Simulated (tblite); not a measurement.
HCl₂Si, charge +1, singlet, geometry from GFN2-xTB (a state made from the parent by changing its charge); tblite with GFN1-xTB.

tblite was given this input:
```
$ tblite run mol.xyz --method gfn1 --charge 1 --spin 0 --etemp 2000 --json tblite.json --no-restart

# file mol.xyz
4

Cl    -1.70944889    -0.32375147     0.00340062
Si    -0.00677117     0.59276656     0.00857423
Cl     1.71640620    -0.28443079    -0.00953919
H     -0.02347780     2.04036659    -0.01568345
```

What the program printed (banner, timings and long lists left out):

```
xTB calculator
 | screened Coulomb repulsion
 | Coulomb electrostatics
 |  * isotropic Klopman-Ohno-Mataga-Nishimoto electrostatics
 |  * onsite third-order electrostatics
 | DFT-D3(BJ) dispersion correction

halogen bonding energy    0.0000000000000E+00 Eh
repulsion energy          5.9529258958384E-02 Eh
dispersion energy        -1.4883877141387E-03 Eh
number of electrons       1.8000000000000E+01 e
integral cutoff           2.8146159136829E+01 bohr

------------------------------------------------------------
  cycle        total energy    energy error   density error
------------------------------------------------------------
      1     -10.55074475436  -1.0608786E+01   4.5450159E-01
      2     -10.55806071950  -7.3159651E-03   2.4850723E-01
      3     -10.55283984447   5.2208750E-03   7.2484896E-02
      4     -10.56041397403  -7.5741296E-03   1.8917402E-02
      5     -10.56047542660  -6.1452570E-05   4.8990544E-03
      6     -10.56045076237   2.4664228E-05   4.2967062E-03
      7     -10.56048460894  -3.3846572E-05   1.9903582E-04
      8     -10.56048466637  -5.7430778E-08   1.9922901E-05
------------------------------------------------------------

electronic energy        -1.0618525537615E+01 Eh
total energy             -1.0560484666371E+01 Eh

Post processing:
 | Mayer-Wiberg bond orders

[Info] JSON dump of results written to 'tblite.json'
```
